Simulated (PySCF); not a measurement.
An unknown is described by computed data only.

Formula: C3H11FSi2.

| Quantity | Value |
| --- | --- |
| NMR, other nuclei | isotropic shieldings of nuclei other than C and H, by class: 476 (1 F), 377 (1 Si), 404 (1 Si) ppm [GIAO CAM-B3LYP/pcSseg-1] |
| Polarisability | 96.3 au [B3LYP/def2-SVPD] |
| Rotational structure | rotational constants A, B, C: 5.202, 0.746, 0.682 GHz [PBE0-D3(BJ)/def2-SVP] |
| XPS | Si2p3/2 106.5, Si2p3/2 106.5, C1s 290.3, C1s 290.4, C1s 292.4, F1s 692.3, Si1s 1846.2, Si1s 1846.3 eV [ΔSCF SCAN, pcX-2 on the ionised atom, pcseg-1 elsewhere, spin-free X2C, 2p3/2 from a spin–orbit splitting computed afterwards within the 2p shell] |
| Triplet | lowest triplet excitation (Tamm–Dancoff): 6.61 eV [TDA B3LYP/def2-SVPD] |
| 13C NMR | chemical shifts (computed TMS as zero) by class: 77.1 (1 C), 4.7 (1 C), 3.4 (1 C) ppm [GIAO CAM-B3LYP/pcSseg-1] |
| UV, first state | lowest singlet excitation: 6.87 eV (181 nm, f = 0.000) [TDDFT B3LYP/def2-SVPD] |

Electronic properties: PySCF, gas phase, density fitting. Levels stand in brackets. Geometry: PBE0-D3(BJ)/def2-SVP, one conformer, isolated molecule. NMR values are class means; diastereotopic atoms form classes of their own.

Q: Give a SMILES that accounts for the data.

A: Numbering: `[F:1][CH2:2][SiH2:3][CH2:4][CH2:5][SiH3:6]`. Its formula, C3H11FSi2, gives 0 degrees of unsaturation, so no ring and no π bond. 3 carbons fall into 3 classes; from least to most shielded: sp3 C–F carbon [C2] (77.1 ppm), sp3 carbon bound to silicon [C4] (4.7 ppm), sp3 carbon bound to silicon [C5] (3.4 ppm). The other shieldings belong to: 476 ppm, alkyl fluorine [F1]; 377 ppm, SiH2 silicon [Si3]; 404 ppm, SiH3 silicon [Si6]. The core levels belong to: Si2p3/2 106.5 eV, SiH2 silicon [Si3]; Si2p3/2 106.5 eV, SiH3 silicon [Si6]; C1s 290.3 eV, sp3 carbon bound to silicon [C4]; C1s 290.4 eV, sp3 carbon bound to silicon [C5]; C1s 292.4 eV, sp3 C–F carbon [C2]; F1s 692.3 eV, alkyl fluorine [F1]; Si1s 1846.2 eV, SiH2 silicon [Si3]; Si1s 1846.3 eV, SiH3 silicon [Si6]. The optimised geometry has point group C1 and is an asymmetric top. Structure: `FC[SiH2]CC[SiH3]`. Computed isomers that give other values at the same levels: `CC([SiH3])([SiH3])CF` (13C chemical shifts (computed TMS as zero) by class: 94.2 (1 C), 16.3 (1 C), 10.2 (1 C) ppm); `CC[SiH2][C@@H](F)[SiH3]` (13C chemical shifts (computed TMS as zero) by class: 78.6 (1 C), 9.4 (1 C), 1.4 (1 C) ppm); `C[SiH2]C[C@@H](F)[SiH3]` (13C chemical shifts (computed TMS as zero) by class: 88.8 (1 C), 20.3 (1 C), -4.3 (1 C) ppm). The assignments are read from this structure; whether some other isomer fits the data as well wasn't checked.

Shape of the structure used: `[F:1][CH2:2][SiH2:3][CH2:4][CH2:5][SiH3:6]`: F1–C2–Si3–C4 -55°, C2–Si3–C4–C5 176°, Si3–C4–C5–Si6 -179°.

Timing: 7 timed runs behind this (inputs of 17 atoms) needed 22 s to 1.7 min of wall time each (median 26 s), on one thread (processor not recorded). For example: CAM-B3LYP/pcSseg-1 NMR shielding (4 runs), 22 to 26 s each; PBE0-D3(BJ)/def2-SVP geometry optimisation, 44 s; TDDFT B3LYP/def2-SVPD, 1.7 min. This isn't a like-for-like benchmark.
